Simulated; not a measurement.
mer-CrCl3(py)3 (C15H15Cl3CrN3), 37 atoms. Hardware: 4 threads of AMD EPYC 7R13 on a shared host and a share (37 GiB) of an NVIDIA H100 80GB HBM3.

Correlated methods freeze 38 core orbitals; core or outer-core shells of Cr are correlated, in sets that lack core-valence functions. Single mean-field runs in def2-SVP, def2-TZVP are fitted with def2-universal-jkfit.

Question: How many basis functions does each of these runs have, and roughly what does it cost? PBE-D4/def2-TZVP, charge 0 quartet, energy and forces, from earlier orbitals; PBE-D4/def2-SVP, charge 0 quartet, energy, from earlier orbitals; PBE-D4/def2-SVP, charge 0 quartet, relaxation, 6 steps; PBE0-D4/def2-SVP, charge 0 quartet, energy, from earlier orbitals; PBE0-D4/def2-TZVP, charge 0 quartet, energy, from earlier orbitals; r2SCAN-D4/def2-TZVP, charge 0 quartet, energy, from earlier orbitals; MP2/def2-SVP, charge 0 quartet, energy, from earlier orbitals; HSE06-D4/def2-TZVP, charge 0 quartet, energy, from earlier orbitals; HF/STO-3G, charge 0 quartet, energy.

Answer: Other jobs shared the machine, so times can vary by a factor of up to 3.

| run | functions | fitting or Cholesky vectors | wall time | peak host memory (GiB) |
| --- | --- | --- | --- | --- |
| HF/STO-3G, charge 0 quartet, energy | 150 | 2088 | 3.3 s | 0.85 |
| PBE-D4/def2-SVP, charge 0 quartet, energy, from earlier orbitals | 412 | 2274 | 5.5 s | 1 |
| PBE0-D4/def2-SVP, charge 0 quartet, energy, from earlier orbitals | 412 | 2274 | 7 s | 1 |
| r2SCAN-D4/def2-TZVP, charge 0 quartet, energy, from earlier orbitals | 804 | 2274 | 10 s | 1.5 |
| PBE0-D4/def2-TZVP, charge 0 quartet, energy, from earlier orbitals | 804 | 2274 | 11 s | 1.3 |
| MP2/def2-SVP, charge 0 quartet, energy, from earlier orbitals | 412 | 4227 | 11 s | 1.1 |
| HSE06-D4/def2-TZVP, charge 0 quartet, energy, from earlier orbitals | 804 | 2274 | 11 s | 1.3 |
| PBE-D4/def2-TZVP, charge 0 quartet, energy and forces, from earlier orbitals | 804 | 2274 | 11 s | 1.3 |
| PBE-D4/def2-SVP, charge 0 quartet, relaxation, 6 steps | 412 | 2274 | 20 s | 0.95 |
